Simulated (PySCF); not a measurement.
Predicted microwave data (PBE0-D3(BJ)/def2-SVP geometry optimisation, gas phase in PySCF 2.14.0) for one isomer of C4H7BO:

| Item | Value |
| --- | --- |
| Rotational constants | A = 8821, B = 2243, C = 1811 MHz |
| Dipole components | \|μa\| = 0.63 D, \|μb\| = 0.01 D, \|μc\| = 0.36 D |
| Inertial defect | -3.61 u·Å² |
| κ | -0.88 |

**Question.** Which structure is it? (One computed conformer of each.)
A. `[BH2:1][C:2](=[CH2:3])[O:4][CH:5]=[CH2:6]` with B1–C2–O4–C5 26°, C2–O4–C5–C6 -171°
B. `[CH:1]#[C:2][B:3]([CH3:4])[O:5][CH3:6]` with C2–B3–O5–C6 0°
C. `[CH:1]#[C:2][BH:3][CH2:4][O:5][CH3:6]` with C2–B3–C4–O5 178°, B3–C4–O5–C6 179°

**Answer.** A. It is BC(=C)OC=C, an asymmetric top, point group C1. The candidates at the same level (rigid rotor, commonest isotopes):

| SMILES | A (MHz) | B (MHz) | C (MHz) | μa (D) | μb (D) | μc (D) | Δ (u·Å²) | point group | rotor |
| --- | --- | --- | --- | --- | --- | --- | --- | --- | --- |
| BC(=C)OC=C | 8821 | 2243 | 1811 | 0.63 | 0.01 | 0.36 | -3.61 | C1 | asymmetric top |
| C#CBCOC | 20843 | 1303 | 1246 | 0.39 | 1.88 | 0.04 | -6.35 | near Cs | near-prolate asymmetric top |
| C#CB(C)OC | 3960 | 3215 | 1815 | 0.30 | 1.37 | 0.02 | -6.33 | – | asymmetric top |

`C#CB(C)OC` has A 55 % too low; `C#CBCOC` has A 136 % too high. No structure here is proved a minimum.

Cost: 3 timed runs behind this (PBE0-D3(BJ)/def2-SVP geometry optimisation; inputs of 13 atoms) took 25 to 39 s of wall time each, on one thread of Arm Neoverse V1 or Arm Neoverse V2. The hosts were shared with other jobs, which can slow a run.
